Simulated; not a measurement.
Geometry (Å), basis def2-TZVPD:
```xyz
2

Ga     0.00000     0.00000    -0.40510
F      0.00000     0.00000     1.39535
```

Output of a run of the program:

```
Functional definition: B2PLYP
integrals: 0.05 GiB planned
602 factors; integrals over basis functions are off by at most 9.6e-4 eV
mean field: 0.38 GiB planned
mean field evaluation 1: about -55056.3859 eV, gradient 7.1e1 eV
mean field evaluation 2: about -55056.4585 eV, gradient 7.1e1 eV
mean field evaluation 4: about -55070.2834 eV, gradient 1.6e1 eV
mean field evaluation 8: about -55072.0355 eV, gradient 6.5e-1 eV
mean field evaluation 16: about -55072.0793 eV, gradient 7.0e-4 eV
mean field evaluation 32: about -55026.1241 eV, gradient 2.9e1 eV
mean field -55072.07932312 eV, -2023.8615859286 hartree, gradient 2.6e-6 eV, S^2 0.761499; 2 other end points of the search recorded, 0 dependent functions left out
15 core orbitals not correlated, not the lowest: weight in the atoms' cores, before any rotation towards them, 0.946 or more for the frozen orbitals, at most 0.051 for the correlated occupied ones
reference -55072.07944513 eV, -2023.8615904123 hartree; 5, 4 occupied and 74, 75 virtual orbitals, 602 factors
second order -9.60501117 eV of doubles, -0.00000000 eV of singles
Total energy: -55074.67279814 eV, -2023.9568943778 hartree
```

Q: Write an input that produces this run.

A: This is not unique; one that fits is 
Input:
```yaml
crystal:
  periodic: [false, false, false]
  atoms:
    - {symbol: Ga, position_ang: [-0.00000000, -0.00000000, -0.40510264]}
    - {symbol: F, position_ang: [0.00000000, 0.00000000, 1.39535353]}
basis:
  gaussian:
    orbitals: def2-TZVPD
hamiltonian:
  xc: {name: B2PLYP}
total_charge: 1
magnetization: {spin_polarized: true, initial_magnetization: 1}
correlation: {electrons: outside_noble_gas}
```

This state (charge 1, doublet) is run at the relaxed geometry of the species with charge 0 and multiplicity 1.
